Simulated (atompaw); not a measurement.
**Sb PAW (atompaw): all-electron and pseudo phase curves**

| Quantity | Value |
| --- | --- |
| Element | antimony (Sb) |
| Generator | atompaw 4.2.0.5 |
| Type | PAW |
| Functional | LDA (PW92) |
| Relativity | scalar-relativistic |
| Frozen core | [Kr] |
| Valence charge | 15 |
| Reference configuration | 4d10 5s2 5p3 |
| Partial waves | 5s (bound): rc 2.65 bohr; 5s channel at 2.35 Ry: rc 2.00 bohr; 5p (bound): rc 2.65 bohr; 5p channel at -0.05 Ry: rc 2.65 bohr; 4d (bound): rc 1.10 bohr; 4d channel at -0.45 Ry: rc 1.10 bohr |
| Local potential | bessel scheme, radius 1.90 bohr |
| Core correction | smooth core density matched at 1.70 bohr |
| Augmentation charge | besselshape compensation charge, radius 2.60 bohr; PAW radius 2.65 bohr; waves and projectors: custom polynom vanderbiltortho |

The phase is arctan(r·u′/u) with u = r·R(r), unwrapped; energies in Ry, scanned from -4 to 5 Ry. A pole is an energy at which the radial function vanishes at the test radius. The pseudo phase is shifted by a multiple of π to meet the all-electron one at the reference energy, and phase errors are pseudo minus all-electron; the curves can meet again beyond the range given. Levels narrower than the energy grid can be missing from the lists of poles.

Question: For each channel, where are the poles, and over which energies does the pseudopotential scatter like the atom?

Answer:

```json
{"channel": "s", "radius (bohr)": "2.65", "reference energy (Ry)": "-0.96", "poles, all-electron": "0.08", "poles, pseudo": "0.08", "unbroken range about the reference energy with phases within 0.05 rad": "the whole range", "phase error 1 Ry above the reference energy (rad)": "-0.000"}
{"channel": "p", "radius (bohr)": "2.65", "reference energy (Ry)": "-0.37", "poles, all-electron": "1.32", "poles, pseudo": "1.32", "unbroken range about the reference energy with phases within 0.05 rad": "below 3.9", "phase error 1 Ry above the reference energy (rad)": "-0.000"}
{"channel": "d", "radius (bohr)": "2.65", "reference energy (Ry)": "-2.47", "poles, all-electron": "-2.42, 3.52", "poles, pseudo": "-2.42, 3.54", "unbroken range about the reference energy with phases within 0.05 rad": "the whole range", "phase error 1 Ry above the reference energy (rad)": "+0.000"}
```

Phases in the p channel:

```
E (Ry)  all-electron  pseudo
 -4.00         1.359   1.358
 -3.76         1.350   1.349
 -3.52         1.340   1.339
 -3.28         1.328   1.328
 -3.04         1.315   1.315
 -2.80         1.299   1.299
 -2.56         1.280   1.280
 -2.32         1.257   1.257
 -2.08         1.228   1.228
 -1.84         1.189   1.189
 -1.60         1.137   1.137
 -1.36         1.060   1.060
 -1.12         0.939   0.939
 -0.88         0.726   0.726
 -0.64         0.317   0.316
 -0.40        -0.335  -0.335
 -0.16        -0.873  -0.873
  0.08        -1.161  -1.161
  0.32        -1.317  -1.317
  0.56        -1.413  -1.413
  0.80        -1.479  -1.479
  1.04        -1.527  -1.527
  1.28        -1.565  -1.565
  1.52        -1.597  -1.597
  1.76        -1.626  -1.626
  2.00        -1.652  -1.653
  2.24        -1.678  -1.679
  2.48        -1.704  -1.706
  2.72        -1.731  -1.735
  2.96        -1.762  -1.768
  3.20        -1.798  -1.808
  3.44        -1.842  -1.858
  3.68        -1.899  -1.927
  3.92        -1.976  -2.030
  4.16        -2.090  -2.201
  4.40        -2.274  -2.524
  4.64        -2.592  -3.119
  4.88        -3.104  -3.762
```

Timing: the atompaw run behind this took 5.5 s of wall time on one thread (processor not recorded).
